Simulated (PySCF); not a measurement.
PySCF was given this input:
```python
from pyscf import gto, scf, dft

mol = gto.Mole()
mol.atom = '''
    As   -0.00000000   -0.00000000   -1.09007048
    As    0.00000000    0.00000000    1.09007048
'''
mol.basis = '3-21g'
mol.charge = 1
mol.spin = 1
mol.verbose = 4
mol.build()

mf = dft.UKS(mol)
mf.xc = 'm062x'
mf.kernel()
```

Question: Give the HOMO energy (the highest occupied level of either spin) at the level M062X/3-21G.

Answer: -14.77 eV (spin down)

Question: Give the <S^2> at the level M062X/3-21G.

Answer: 0.750

Question: Estimate the total energy that M062X/3-21G returns for this input.

Answer: -4450.0990 Eh

These values belong to the state on which the SCF converged, which isn't shown to be the lowest.
